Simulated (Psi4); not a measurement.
CHF₂, charge +1, singlet, geometry from GFN2-xTB (a state made from the parent by changing its charge); SVWN/def2-SV(P) (Psi4).

Here is a job for Psi4.
```
memory 2 GB

molecule mol {
1 1
  F    -1.060880   -0.201912    0.010853
  C     0.008967    0.418304    0.004075
  F     1.051258   -0.246935   -0.015226
  H     0.032794    1.529795    0.014903
}

set basis def2-sv(p)
set reference rks
set dft_radial_points 99

energy('svwn')
print_variables()
```

It wrote (shortened):

```
   => Loading Basis Set <=

    Name: DEF2-SV(P)
    Role: ORBITAL
    Keyword: BASIS

         ---------------------------------------------------------
                                   SCF
               by Justin Turney, Rob Parrish, Andy Simmonett
                          and Daniel G. A. Smith
                              RKS Reference
         ---------------------------------------------------------

  ==> Geometry <==

    Molecular point group: c1
    Full point group: C1

    Geometry (in Angstrom), charge = 1, multiplicity = 1:

       Center              X                  Y                   Z               Mass
    ------------   -----------------  -----------------  -----------------  -----------------
         F           -1.060053643255    -0.163367214617     0.011228660015    18.998403162730
         C            0.009793356745     0.456848785383     0.004450660015    12.000000000000
         F            1.052084356745    -0.208390214617    -0.014850339985    18.998403162730
         H            0.033620356745     1.568339785383     0.015278660015     1.007825032230

  Running in c1 symmetry.

  Rotational constants: A =      2.67591  B =      0.39756  C =      0.34613 [cm^-1]
  Rotational constants: A =  80221.67573  B =  11918.51228  C =  10376.82957 [MHz]
  Nuclear repulsion =   74.008810362544480

  Charge       = 1
  Multiplicity = 1
  Electrons    = 24
  Nalpha       = 12
  Nbeta        = 12

  ==> Algorithm <==

  SCF Algorithm Type is DF.
  DIIS enabled.
  MOM disabled.
  Fractional occupation disabled.
  Guess Type is SAD.
  Energy threshold   = 1.00e-06
  Density threshold  = 1.00e-06
  Integral threshold = 1.00e-12

  ==> Primary Basis <==

  Basis Set: DEF2-SV(P)
    Blend: DEF2-SV(P)
    Number of shells: 20
    Number of basis functions: 44
    Number of Cartesian functions: 47
    Spherical Harmonics?: true
    Max angular momentum: 2

  ==> DFT Potential <==

   => LibXC <=

    Version 7.1.2
    S. Lehtola, C. Steigemann, M. J. T. Oliveira, and M. A. L. Marques,  SoftwareX 7, 1–5 (2018) (10.1016/j.softx.2017.11.002)

   => Composite Functional: SVWN <=

    Slater exchange
    Vosko, Wilk & Nusair (VWN5_RPA)
    P. A. M. Dirac,  Math. Proc. Cambridge Philos. Soc. 26, 376 (1930) (10.1017/S0305004100016108)
    F. Bloch,  Z. Phys. 57, 545 (1929) (10.1007/BF01340281)
    S. H. Vosko, L. Wilk, and M. Nusair,  Can. J. Phys. 58, 1200 (1980) (10.1139/p80-159)

    Deriv               =              1
    GGA                 =          FALSE
    Meta                =          FALSE

    Exchange Hybrid     =          FALSE
    MP2 Hybrid          =          FALSE

   => Exchange Functionals <=

    1.0000         XC_LDA_X

   => Correlation Functionals <=

    1.0000   XC_LDA_C_VWN_RPA

   => LibXC Density Thresholds  <==

    XC_LDA_C_VWN_RPA:  1.00E-15
    XC_LDA_X:  1.00E-15

   => Molecular Quadrature <=

    Radial Scheme          =       TREUTLER
    Pruning Scheme         =           NONE
    Nuclear Scheme         =       TREUTLER

    Blocking Scheme        =         OCTREE
    BS radius alpha        =              1
    Pruning alpha          =              1
    Radial Points          =             99
    Spherical Points       =            302
    Total Points           =         115351
    Total Blocks           =            923
    Max Points             =            256
    Max Functions          =             43
    Weights Tolerance      =       1.00E-15

   => Loading Basis Set <=

    Name: (DEF2-SV(P) AUX)
    Role: JKFIT
    Keyword: DF_BASIS_SCF

  ==> Integral Setup <==

  SCF_SUBTYPE=INCORE selected. In-core MEM_DF algorithm will be used.
  Using in-core AOs.

  ==> MemDFJK: Density-Fitted J/K Matrices <==

    J tasked:                   Yes
    K tasked:                    No
    wK tasked:                   No
    Algorithm:                 Core
    Schwarz Cutoff:           1E-12
    Mask sparsity (%):       0.1033
    Fitting Condition:        1E-10

   => Auxiliary Basis Set <=

  Basis Set: (DEF2-SV(P) AUX)
    Blend: DEF2-UNIVERSAL-JKFIT
    Number of shells: 81
    Number of basis functions: 247
    Number of Cartesian functions: 295
    Spherical Harmonics?: true
    Max angular momentum: 4

  Minimum eigenvalue in the overlap matrix is 2.7639386201E-02.
  Reciprocal condition number of the overlap matrix is 7.2665384971E-03.
    Using symmetric orthogonalization.

  ==> Pre-Iterations <==

  SCF Guess: Superposition of Atomic Densities via on-the-fly atomic UHF (no occupation information).

   -------------------------
    Irrep   Nso     Nmo
   -------------------------
     A         44      44
   -------------------------
    Total      44      44
   -------------------------

  ==> Iterations <==

                           Total Energy        Delta E     RMS |[F,P]|

   @DF-RKS iter SAD:  -237.05112340573206   -2.37051e+02   0.00000e+00
   @DF-RKS iter   1:  -236.67248570881901    3.78638e-01   3.08431e-03 DIIS/ADIIS
   @DF-RKS iter   2:  -236.66963983311265    2.84588e-03   3.90868e-03 DIIS/ADIIS
   @DF-RKS iter   3:  -236.67742304982994   -7.78322e-03   1.44191e-03 DIIS/ADIIS
   @DF-RKS iter   4:  -236.67887964696155   -1.45660e-03   8.75005e-05 DIIS
   @DF-RKS iter   5:  -236.67888568480302   -6.03784e-06   1.82874e-05 DIIS
   @DF-RKS iter   6:  -236.67888596924507   -2.84442e-07   2.23517e-06 DIIS
   @DF-RKS iter   7:  -236.67888597318145   -3.93638e-09   1.60831e-07 DIIS
  Energy and wave function converged.

  ==> Post-Iterations <==

   Electrons on quadrature grid:
      Ntotal   =   23.9999898174 ; deviation = -1.018e-05

    Orbital Energies [Eh]
    ---------------------

    Doubly Occupied:

[...]
    Virtual:

[...]
    Final Occupation by Irrep:
              A
    DOCC [    12 ]
    NA   [    12 ]
    NB   [    12 ]

  @DF-RKS Final Energy:  -236.67888597318145

   => Energetics <=

    Nuclear Repulsion Energy =             74.0088103625444802
    One-Electron Energy =                -467.0898679869084162
    Two-Electron Energy =                 181.5249275690857758
    DFT Exchange-Correlation Energy =     -25.1227559179032660
    Empirical Dispersion Energy =           0.0000000000000000
    VV10 Nonlocal Energy =                  0.0000000000000000
    Total Energy =                       -236.6788859731814512

Computation Completed

Properties will be evaluated at   0.000000,   0.000000,   0.000000 [a0]

Properties computed using the SCF density matrix

 Multipole Moments:

 ------------------------------------------------------------------------------------
     Multipole            Electronic (a.u.)      Nuclear  (a.u.)        Total (a.u.)
 ------------------------------------------------------------------------------------

 L = 1.  Multiply by 2.5417464519 to convert [e a0] to [Debye]
 Dipole X            :         -0.0164638            0.0390359            0.0225721
 Dipole Y            :         -0.7679813            1.8209696            1.0529884
 Dipole Z            :         -0.0074816            0.0177398            0.0102582
 Magnitude           :                                                    1.0532802

 ------------------------------------------------------------------------------------

  Variable Map:
  ----------------------------------------------------------------------------
[...]
  Array Variable Map:
  ----------------------------------------------------------------------------
[...]
[...]
```
